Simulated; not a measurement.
Reactions of `CS[SiH2]BCl`.

Computed with an electronic-structure code on PBE0-D4/def2-TZVP structures; ΔE is electronic, products minus reactants. CBS: MP2 limit from def2 TZ/QZ plus the TZ coupled-cluster correction, frozen cores. This one scheme is used for every species, atoms too. Functionals use def2-TZVPP. Open shells (•) are unrestricted, without spin–orbit coupling. Spin–orbit coupling would lower the free atoms: a little for B, C, Cl, S, Si. Each species was taken in one conformer, which may not be the lowest.

| reaction | CCSD(T)/CBS(def2) (eV) |
| --- | --- |
| `CS[SiH2]BCl` + `OCC(F)(F)F` → `FC(F)(F)COBCl` + `CS[SiH3]` | -1.57 |
| `CS[SiH2]BCl` + SiH₄ → `[SiH3][SiH2]BCl` + CH₃SH | ? |
| `CS[SiH2]BCl` + `CCBO` → `CCB(O)BCl` + `CS[SiH3]` | 0.06 |
| `CS[SiH2]BCl` → B• + C• + Cl• + 6 H• + S• + Si• | 38.10 |
| `CS[SiH2]BCl` + `CC(O)F` → `CC(O)(F)BCl` + `CS[SiH3]` | ? |
| `CS[SiH2]BCl` + `CCNC` → `CCN(C)BCl` + `CS[SiH3]` | -1.76 |

**Question.** Fill in the missing values. (Estimate.)

**Answer.** The program gave: `CS[SiH2]BCl` + SiH₄ → `[SiH3][SiH2]BCl` + CH₃SH: +0.51 eV; `CS[SiH2]BCl` + `CC(O)F` → `CC(O)(F)BCl` + `CS[SiH3]`: +0.02 eV.

Largest T1 diagnostic: 0.014, for `[SiH3][SiH2]BCl`.

Wall-clock times of runs on species here: CCSD(T)/def2-TZVPP single point (13 runs), 1 s to 7.3 min each. They ran on 2 to 4 threads of various AMD EPYC, Arm Neoverse and Intel Xeon processors (where recorded), plus one NVIDIA H100 GPU for 2 of the runs. Some shared hosts and GPUs; development build.
